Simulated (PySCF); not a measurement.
Isomers of C4H9ClOSi2.

All values: wB97X-D/def2-SVPD (PySCF) at GFN2-xTB geometries, gas phase, one conformer each. Core orbitals are frozen in the response; Δα² is half the sum of the squared differences of the principal polarisabilities.

**Question.** Rank by mean static polarisability, highest first.
A. `[CH2:1]=[C:2]1[SiH2:3][O:4][Si@@:5]1([Cl:6])[CH2:7][CH3:8]` with O4–Si5–C7–C8 -177°
B. `[CH2:1]=[CH:2][Si@H:3]([Cl:4])[C:5](=[CH2:6])[O:7][SiH3:8]` with C1–C2–Si3–Cl4 -173°, C2–Si3–C5–C6 119°, Si3–C5–O7–Si8 176°
C. `[CH2:1]=[C:2]1[CH2:3][SiH2:4][O:5][Si@:6]1([CH3:7])[Cl:8]` with C1–C2–C3–Si4 158°, C2–C3–Si4–O5 15°, C3–Si4–O5–Si6 -5°, Si4–O5–Si6–C7 -126°

**Answer.** B (16.92 Å³), A (16.21 Å³), C (15.85 Å³).

**Question.** Rank by dipole moment, highest first.
A. `[CH2:1]=[C:2]1[SiH2:3][O:4][Si@@:5]1([Cl:6])[CH2:7][CH3:8]` with O4–Si5–C7–C8 -177°
B. `[CH2:1]=[C:2]1[SiH2:3][O:4][CH2:5][Si@:6]1([CH3:7])[Cl:8]` with C1–C2–Si3–O4 175°, C2–Si3–O4–C5 12°, Si3–O4–C5–Si6 -14°, O4–C5–Si6–C7 -113°
C. `[CH2:1]=[C:2]1[CH2:3][SiH2:4][O:5][Si@:6]1([CH3:7])[Cl:8]` with C1–C2–C3–Si4 158°, C2–C3–Si4–O5 15°, C3–Si4–O5–Si6 -5°, Si4–O5–Si6–C7 -126°
D. `[CH2:1]=[C:2]1[SiH2:3][O:4][Si@@:5]1([CH3:6])[CH2:7][Cl:8]` with O4–Si5–C7–Cl8 178°

**Answer.** A (2.46 D), C (2.28 D), B (1.81 D), D (1.23 D).

All values together:

| SMILES | μ (D) | HOMO (eV) | LUMO (eV) | α (Å³) | Δα (Å³) |
| --- | --- | --- | --- | --- | --- |
| C=C1C[Si@](C)(Cl)O[SiH2]1 | 2.30 | -9.52 | 1.14 | 15.91 | 3.99 |
| C=C1[SiH2]O[Si@@]1(C)CCl | 1.23 | -9.40 | 0.83 | 16.38 | 3.71 |
| C=C1[SiH2]OC[Si@]1(C)Cl | 1.81 | -9.37 | 0.52 | 16.26 | 2.91 |
| C=C1[SiH2]O[Si@@]1(Cl)CC | 2.46 | -9.41 | 0.71 | 16.21 | 2.89 |
| C=C1C[SiH2]O[Si@]1(C)Cl | 2.28 | -9.51 | 1.12 | 15.85 | 2.55 |
| C=C[Si@H](Cl)C(=C)O[SiH3] | 1.87 | -9.12 | 0.97 | 16.92 | 5.52 |

Conformers: `[CH2:1]=[C:2]1[SiH2:3][O:4][Si@@:5]1([CH3:6])[CH2:7][Cl:8]` with O4–Si5–C7–Cl8 178°; `[CH2:1]=[C:2]1[SiH2:3][O:4][CH2:5][Si@:6]1([CH3:7])[Cl:8]` with C1–C2–Si3–O4 175°, C2–Si3–O4–C5 12°, Si3–O4–C5–Si6 -14°, O4–C5–Si6–C7 -113°; `[CH2:1]=[C:2]1[SiH2:3][O:4][Si@@:5]1([Cl:6])[CH2:7][CH3:8]` with O4–Si5–C7–C8 -177°; `[CH2:1]=[C:2]1[CH2:3][SiH2:4][O:5][Si@:6]1([CH3:7])[Cl:8]` with C1–C2–C3–Si4 158°, C2–C3–Si4–O5 15°, C3–Si4–O5–Si6 -5°, Si4–O5–Si6–C7 -126°; `[CH2:1]=[CH:2][Si@H:3]([Cl:4])[C:5](=[CH2:6])[O:7][SiH3:8]` with C1–C2–Si3–Cl4 -173°, C2–Si3–C5–C6 119°, Si3–C5–O7–Si8 176°.

Cost: 6 timed runs behind this (TDDFT wB97X-D/def2-SVPD; inputs of 17 atoms) took 73 s to 2.9 min of wall time each (median 82 s), on one thread of various Arm Neoverse and Intel Xeon processors. The hosts were shared, so the times are rough.
